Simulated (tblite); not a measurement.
Record of a relaxation.

Species: C8H9O (doublet state).
Bonds: C1–C2, C2–C3 (aromatic), C3–C4 (aromatic), C4–C5 (aromatic), C5–C6, C6–O7, C5–C8 (aromatic), C8–C9 (aromatic), C2–C9 (aromatic). Hydrogens: H10, H11, H12 on C1; H13 on C4; H14, H15 on C6; H16 on O7; H17 on C8; H18 on C9.
Bond orders are those of one Lewis drawing.

Computed with GFN2-xTB (tblite), gas phase: L-BFGS steps from a force-field or distance-geometry start until the largest atomic force falls under 0.01 eV/Å. 5 of its 78 geometries are shown.

Step 0: E = -698.2745 eV, largest atomic force 2.596 eV/Å
```
atom  x, y, z in Å  |  force x, y, z in eV/Å
C1      3.085   -0.544    0.162   -0.217   0.265   0.062
C2      1.615   -0.236   -0.020    0.638  -0.796  -0.316
C3      0.903   -0.886   -1.012   -1.987   1.427   0.868
C4     -0.471   -0.634   -1.178    1.433  -0.401   0.251
C5     -1.136    0.245   -0.308    0.606   0.296   0.015
C6     -2.618    0.482   -0.461    0.360   0.095   0.186
O7     -3.346   -0.417    0.353    0.192  -0.426   0.354
C8     -0.405    0.875    0.714    0.249  -0.406  -0.321
C9      0.961    0.624    0.864   -0.980   0.123  -0.245
H10     3.515   -0.892   -0.772   -0.005  -0.113  -0.013
H11     3.621    0.355    0.465    0.000  -0.108   0.114
H12     3.209   -1.319    0.925    0.034   0.170  -0.134
H13    -1.013   -1.158   -1.951   -0.115   0.089  -0.037
H14    -2.927    0.350   -1.501   -0.044  -0.098  -0.121
H15    -2.876    1.515   -0.165    0.064  -0.215   0.031
H16    -2.713   -1.014    0.802   -0.455   0.404  -0.309
H17    -0.911    1.550    1.404    0.128  -0.192  -0.233
H18     1.498    1.112    1.667    0.098  -0.115  -0.153
```

Step 19: E = -698.4199 eV, largest atomic force 0.032 eV/Å
```
atom  x, y, z in Å  |  force x, y, z in eV/Å
C1      3.091   -0.542    0.166   -0.001   0.004   0.000
C2      1.630   -0.262   -0.002   -0.008   0.005  -0.003
C3      0.862   -0.840   -0.977   -0.003  -0.010  -0.009
C4     -0.467   -0.631   -1.175    0.001   0.004  -0.004
C5     -1.130    0.255   -0.317   -0.004   0.004   0.003
C6     -2.611    0.475   -0.450    0.012   0.005   0.004
O7     -3.364   -0.407    0.373    0.015   0.028   0.003
C8     -0.396    0.864    0.693   -0.005  -0.005   0.002
C9      0.954    0.615    0.852   -0.011   0.015   0.001
H10     3.521   -0.898   -0.767    0.000  -0.002  -0.006
H11     3.619    0.355    0.483    0.009   0.000   0.009
H12     3.240   -1.310    0.925   -0.006   0.002   0.005
H13    -1.011   -1.120   -1.970   -0.008  -0.011  -0.005
H14    -2.928    0.326   -1.491    0.003  -0.016   0.028
H15    -2.869    1.500   -0.154    0.000  -0.014  -0.006
H16    -2.764   -1.030    0.795   -0.005  -0.001  -0.030
H17    -0.894    1.551    1.364    0.004  -0.011   0.006
H18     1.507    1.105    1.642    0.008   0.004   0.003
```

Step 38: E = -698.4691 eV, largest atomic force 0.089 eV/Å
```
atom  x, y, z in Å  |  force x, y, z in eV/Å
C1      3.099   -0.544    0.174    0.013   0.002   0.011
C2      1.642   -0.253   -0.012    0.024   0.031  -0.023
C3      0.875   -0.823   -0.991   -0.008   0.013   0.000
C4     -0.454   -0.605   -1.189   -0.009   0.006   0.019
C5     -1.111    0.271   -0.319   -0.029  -0.049   0.068
C6     -2.603    0.467   -0.411    0.009   0.015  -0.008
O7     -3.284   -0.256    0.597    0.033   0.003  -0.039
C8     -0.378    0.875    0.695    0.020   0.036  -0.031
C9      0.975    0.635    0.840   -0.014  -0.016   0.005
H10     3.550   -0.898   -0.750   -0.031   0.023  -0.018
H11     3.621    0.349    0.511    0.036  -0.005  -0.008
H12     3.232   -1.318    0.930   -0.015  -0.006   0.016
H13    -1.004   -1.083   -1.986    0.021  -0.025  -0.022
H14    -2.969    0.172   -1.406    0.020  -0.009   0.014
H15    -2.860    1.516   -0.244   -0.022  -0.007   0.011
H16    -2.995   -1.175    0.556   -0.040   0.022   0.011
H17    -0.883    1.545    1.376    0.022  -0.005  -0.014
H18     1.539    1.132    1.618   -0.027  -0.029   0.007
```

Step 58: E = -698.4724 eV, largest atomic force 0.022 eV/Å
```
atom  x, y, z in Å  |  force x, y, z in eV/Å
C1      3.107   -0.538    0.166    0.004   0.003  -0.001
C2      1.651   -0.238   -0.012   -0.009  -0.002  -0.007
C3      0.884   -0.809   -0.991   -0.012  -0.013   0.010
C4     -0.449   -0.610   -1.178   -0.007   0.006  -0.011
C5     -1.111    0.259   -0.304    0.009  -0.007  -0.009
C6     -2.601    0.463   -0.410    0.012   0.000  -0.011
O7     -3.306   -0.238    0.595    0.011  -0.004   0.012
C8     -0.376    0.873    0.700   -0.007  -0.006   0.004
C9      0.977    0.636    0.848    0.002  -0.011   0.000
H10     3.542   -0.891   -0.766   -0.001   0.006  -0.012
H11     3.646    0.345    0.501    0.008   0.015   0.005
H12     3.234   -1.319    0.916    0.003  -0.003   0.010
H13    -0.992   -1.097   -1.976    0.007   0.005   0.018
H14    -2.954    0.155   -1.405   -0.004   0.008  -0.020
H15    -2.853    1.516   -0.259   -0.010   0.000  -0.001
H16    -3.059   -1.169    0.549   -0.012   0.008   0.007
H17    -0.879    1.544    1.380   -0.001  -0.002   0.004
H18     1.532    1.125    1.636    0.010  -0.003   0.000
```

Step 77: E = -698.4735 eV, largest atomic force 0.010 eV/Å
```
atom  x, y, z in Å  |  force x, y, z in eV/Å
C1      3.116   -0.521    0.155    0.000  -0.001   0.001
C2      1.652   -0.250   -0.007   -0.004   0.001   0.002
C3      0.883   -0.828   -0.980    0.001   0.002  -0.001
C4     -0.450   -0.629   -1.166    0.000   0.000  -0.004
C5     -1.111    0.244   -0.296    0.004   0.001  -0.007
C6     -2.597    0.469   -0.420    0.003   0.002  -0.002
O7     -3.325   -0.200    0.589    0.000  -0.008   0.006
C8     -0.378    0.851    0.715   -0.001   0.000  -0.002
C9      0.975    0.614    0.861   -0.001   0.000   0.001
H10     3.548   -0.858   -0.784    0.001   0.001  -0.002
H11     3.638    0.372    0.490    0.005   0.002  -0.001
H12     3.268   -1.303    0.900    0.000  -0.005   0.002
H13    -0.993   -1.117   -1.963    0.000   0.000   0.003
H14    -2.943    0.153   -1.415   -0.004   0.000  -0.001
H15    -2.832    1.528   -0.288   -0.001   0.004  -0.003
H16    -3.110   -1.139    0.553   -0.001   0.005   0.004
H17    -0.882    1.520    1.397    0.001  -0.006  -0.001
H18     1.532    1.101    1.650   -0.003   0.002   0.003
```

Task: Summarise the path.

Result: The energy falls by 19.21 kJ/mol from step 0 to step 77; nine tenths of that is first reached at step 30. It falls at every step. The largest force goes from 2.596 to 0.010 eV/Å. Among the bonds C3–C4 changes most, from 1.407 to 1.360 Å; the atoms move by 0.154 Å rms after alignment.

Task: Follow the three bonds and two angles with the largest change from start to end.

Result: 
```tsv
step	E above end (kJ/mol)	largest force (eV/Å)	C3–C4 (Å)	C5–C8 (Å)	C8–C9 (Å)	C2–C3–C4 (°)	C3–C2–C9 (°)
0	19.21	2.596	1.407	1.406	1.397	120.3	120.1
3	5.99	0.206	1.358	1.390	1.383	125.7	115.8
7	5.47	0.058	1.359	1.389	1.382	125.9	115.6
10	5.35	0.058	1.360	1.389	1.383	126.0	115.5
13	5.26	0.044	1.360	1.389	1.382	126.0	115.5
17	5.19	0.025	1.360	1.389	1.382	125.9	115.4
20	5.16	0.037	1.360	1.389	1.382	126.0	115.3
23	5.02	0.128	1.360	1.390	1.381	126.1	115.4
27	3.23	0.192	1.360	1.388	1.381	125.7	115.8
30	1.66	0.113	1.361	1.388	1.380	125.8	115.5
33	0.99	0.086	1.361	1.387	1.380	125.8	115.5
37	0.50	0.095	1.361	1.388	1.381	125.7	115.6
40	0.30	0.052	1.361	1.389	1.381	125.9	115.5
44	0.21	0.038	1.361	1.388	1.381	125.9	115.4
47	0.18	0.027	1.361	1.388	1.381	125.8	115.5
50	0.15	0.020	1.361	1.388	1.381	125.9	115.5
54	0.13	0.019	1.360	1.389	1.382	125.9	115.5
57	0.11	0.022	1.361	1.388	1.381	125.9	115.5
60	0.09	0.017	1.360	1.388	1.381	125.9	115.5
64	0.06	0.015	1.360	1.389	1.382	125.9	115.4
67	0.05	0.016	1.360	1.389	1.382	125.9	115.5
70	0.04	0.022	1.360	1.389	1.382	125.9	115.6
74	0.01	0.016	1.360	1.389	1.382	125.9	115.5
77	0.00	0.010	1.360	1.388	1.381	125.9	115.5
```

What follows is the cost of the whole relaxation. On an AMD EPYC 7B13 with one thread, shared host with 96 logical CPUs at a one-minute load of 14, this took 0.54 s.
